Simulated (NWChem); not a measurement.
BAsH6; SMILES of its parts B.[AsH3]

```xyz
8

B      0.0000     0.0000    -1.6954
H      0.8854     0.7938    -1.9632
H      0.2448    -1.1637    -1.9632
H     -1.1302     0.3699    -1.9632
As     0.0000     0.0000     0.3554
H      1.2564    -0.4157     1.0829
H     -0.9882    -0.8803     1.0829
H     -0.2682     1.2960     1.0829
```
Atoms are numbered in this order, from 1.

Structure relaxed at the PBE0/def2-SVP level.

Problem. List the 6 lowest vertical singlet excitations from B3LYP/def2-SVPD, TDA (NWChem).

Solution. 
```
state  energy (eV)  oscillator strength  leading excitation (squared amplitude)
-----  -----------  -------------------  --------------------------------------
S1            7.04                0.001                      HOMO → LUMO (0.87)
S2            7.04                0.001                    HOMO−1 → LUMO (0.87)
S3            7.22                0.046                    HOMO−2 → LUMO (0.82)
S4            7.42                0.000                    HOMO → LUMO+1 (0.47)
S5            7.47                0.000                  HOMO−1 → LUMO+1 (0.40)
S6            7.47                0.000                  HOMO−1 → LUMO+2 (0.40)
```
